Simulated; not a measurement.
Results at the PBE0-D4/def2-TZVP geometry: LUMO energy (PBE/def2-TZVPP) -0.71 eV; size of the dipole moment (PBE/def2-TZVPP) 1.91 D; LUMO energy (ωB97M-V/def2-TZVPP) 1.92 eV.

Each molecule was computed in one conformer, which needn't be the lowest.

(1) Which molecule gave them?
A. `N[SiH2][NH][InH2]`
B. `[NH2][AlH][CH2]Br`
C. `NCC([SiH3])S`
D. `C[Si](C)(N)S`

Answers

(1) C. The others give `C[Si](C)(N)S`: -0.40, 1.28, 1.94; `[NH2][AlH][CH2]Br`: -1.60, 1.81, 1.08; `N[SiH2][NH][InH2]`: -1.44, 1.83, 0.54.

Wall times of runs on species here: PBE0-D4/def2-TZVP vibrational analysis (3 runs), 77 s to 4.5 min each. They ran on 2 to 4 threads of Arm Neoverse V2 or Intel Xeon Platinum 8488C (where recorded). Some shared hosts; development build.
